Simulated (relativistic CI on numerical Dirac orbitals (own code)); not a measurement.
## Sensitivity of the levels of Db LXXXV to α and to the nuclear radius

Method of calculation: Dirac-Coulomb-Breit CI, separate exchange-only KLI orbitals for each configuration, derivatives by finite differences, unscaled Slater integrals, QED left out (own radial code, finite nucleus).

Configurations in the expansion (outside the closed core [Ne]): 3s2 3p6 3d3, 3s2 3p5 3d4, 3s 3p6 3d4, 3p6 3d5, 3s2 3p6 3d2 4s, 3s2 3p6 3d2 4p, 3s2 3p6 3d2 4d, 3s2 3p5 3d3 4s. Levels of other configurations are missing.

With x = (α/α₀)² − 1 an excitation energy changes as ω = ω₀ + qx; K = 2q/ω₀ is the relative enhancement. Terms are leading LS components, so labels can repeat. The field-shift factor is F = δν/δ⟨r²⟩ for the transition from the lowest level.

Lowest level 3s2 3p6 3d3 2D_3/2.

| Level | ω₀ (cm⁻¹) | q (cm⁻¹) | K | F (GHz/fm²) |
| --- | --- | --- | --- | --- |
| 3s2 3p6 3d3 4F_5/2 | 2934869 | 3.185e+06 | 2.17 | 517 |
| 3s2 3p6 3d3 4P_3/2 | 3011264 | 3.189e+06 | 2.12 | 518 |
| 3s2 3p6 3d3 2H_9/2 | 3030887 | 3.139e+06 | 2.07 | 518 |
| 3s2 3p6 3d3 2G_7/2 | 3054686 | 3.159e+06 | 2.07 | 517 |
| 3s2 3p6 3d3 4P_1/2 | 3079479 | 3.183e+06 | 2.07 | 516 |
| 3s2 3p6 3d3 2D_5/2 | 3409750 | 3.213e+06 | 1.88 | 531 |
| 3s2 3p5 3d4 2P°_3/2 | 3767729 | 468700 | 0.249 | 426 |
| 3s2 3p6 3d3 4F_7/2 | 5971537 | 6.368e+06 | 2.13 | 1040 |
| 3s2 3p6 3d3 4F_9/2 | 6025440 | 6.348e+06 | 2.11 | 1040 |
| 3s2 3p6 3d3 4P_3/2 | 6115545 | 6.392e+06 | 2.09 | 1040 |
| 3s2 3p6 3d3 2H_11/2 | 6127771 | 6.325e+06 | 2.06 | 1040 |
| 3s2 3p6 3d3 2P_1/2 | 6151289 | 6.385e+06 | 2.08 | 1040 |
| 3s2 3p6 3d3 4P_5/2 | 6152417 | 6.378e+06 | 2.07 | 1030 |

At this charge energies of transitions that change n are usually good to better than 1 %, and those within a shell (Δn = 0) to a few per cent.
